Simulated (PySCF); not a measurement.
B3LYP has the VWN-RPA correlation part, as in Gaussian. 

```xyz
12

N     -1.8086     0.4762     0.2639
C     -0.7534     0.5789    -0.7648
Si     0.7468    -0.5213    -0.4534
N      1.3738    -0.1568     1.1181
H     -1.3899     0.5453     1.1861
H     -2.2443    -0.4386     0.2221
H     -1.1910     0.3564    -1.7420
H     -0.4326     1.6248    -0.8286
H      1.7318    -0.3482    -1.5609
H      0.3407    -1.9484    -0.3998
H      1.8383     0.7216     1.2916
H      1.7883    -0.8898     1.6716
```

Charge 0, multiplicity 1.

Q: Give the Mulliken and meta-Löwdin atomic charges from B3LYP-D3(BJ)/def2-TZVP (PySCF).

A: 
```tsv
atom	Mulliken (e)	meta-Löwdin (e)
N1	-0.48	-0.51
C2	-0.21	-0.35
Si3	0.39	0.76
N4	-0.63	-0.75
H5	0.21	0.22
H6	0.20	0.21
H7	0.11	0.12
H8	0.11	0.11
H9	-0.09	-0.15
H10	-0.07	-0.13
H11	0.22	0.23
H12	0.23	0.24
```
